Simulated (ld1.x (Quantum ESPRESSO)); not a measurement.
# Se: ultrasoft pseudisation with LDA (PZ), scalar-relativistic reference atom.

* Element: selenium (Se)
* Generator: ld1.x (Quantum ESPRESSO) 7.5
* Type: ultrasoft
* Functional: LDA (PZ)
* Relativity: scalar-relativistic
* Frozen core: [Ar] 3d10
* Valence charge: 6
* Reference configuration: 4s2 4p4
* Partial waves: 4s (bound): rcut 1.10, rcutus 1.15 bohr; 4s channel at 1.35 Ry: rcut 1.10, rcutus 1.15 bohr; 4p (bound): rcut 1.40, rcutus 1.70 bohr; 4p channel at 3.05 Ry: rcut 1.40, rcutus 1.70 bohr; 4d channel at 0.25 Ry: rc 1.80 bohr
* Local potential: the d channel
* Core correction: none
* Augmentation charge: PSQ, inside the norm-conserving radii

All-electron outer shells of the reference configuration (LDA (PZ), scalar-relativistic, ld1.x):

```
shell  level (eV)  outermost node (bohr)  outermost maximum (bohr)
   3p     -152.70                   0.21                      0.50
   3d      -53.39                      –                      0.45
   4s      -17.49                   0.70                      1.51
   4p       -6.66                   0.74                      1.80
```

**Question.** Is a potential produced?

**Answer.** No. ld1.x (Quantum ESPRESSO) 7.5 stopped with "chargeps: negative rho": the pseudo-density turned negative during the self-consistent test, most likely because a state had been found with a wrong node count and its wave set to zero before. Before that it printed "Warning: n=1, l=0 expected 0 nodes, found 1".

The calculation behind this lasted 0.35 s of wall time on one thread (processor not recorded).
